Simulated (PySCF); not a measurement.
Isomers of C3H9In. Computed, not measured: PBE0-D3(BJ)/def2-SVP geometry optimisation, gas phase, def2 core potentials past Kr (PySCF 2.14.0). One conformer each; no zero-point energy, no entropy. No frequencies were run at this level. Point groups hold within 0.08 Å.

Problem. Order them by energy at this level, lowest first, and give relative energies in kJ/mol.
A. InMe3, `[CH3][In]([CH3])[CH3]`
B. InH2(nPr) (`[H][In]([H])[CH2]CC`)
C. `C[CH]([InH2])C` (InH2(iPr))

Solution. A (0.0), B (37.0), C (43.2).

Neighbours about 10 kJ/mol apart or less ([H][In]([H])[CH2]CC and [H][In]([H])[CH](C)C) can change places with a better method, another conformer or zero-point energy.

```json
{"SMILES": "[CH3][In]([CH3])[CH3]", "E (Eh)": "-309.60875", "E rel (kJ/mol)": "0.0", "dipole (D)": "0.01", "point group": "near C3h", "A, B, C (MHz)": "4148, 4130, 2153"}
{"SMILES": "[H][In]([H])[CH2]CC", "E (Eh)": "-309.59465", "E rel (kJ/mol)": "37.0", "dipole (D)": "0.80", "point group": "near Cs", "A, B, C (MHz)": "20143, 1263, 1242"}
{"SMILES": "[H][In]([H])[CH](C)C", "E (Eh)": "-309.59229", "E rel (kJ/mol)": "43.2", "dipole (D)": "0.83", "point group": "near Cs", "A, B, C (MHz)": "7525, 2082, 1773"}
```

Problem. As an exercise, what shares would exp(−E/RT) give at 1000 K from these electronic energies alone (no entropy, no degeneracies)?

Solution. RT = 8.314 kJ/mol: [CH3][In]([CH3])[CH3] 98.3 %, [H][In]([H])[CH2]CC 1.1 %, [H][In]([H])[CH](C)C 0.5 %.

Cost: 3 timed runs behind this (PBE0-D3(BJ)/def2-SVP geometry optimisation; inputs of 13 atoms) took 27 to 30 s of wall time each, on one thread of Arm Neoverse V2 (where recorded). Some hosts were shared, so the times are rough.
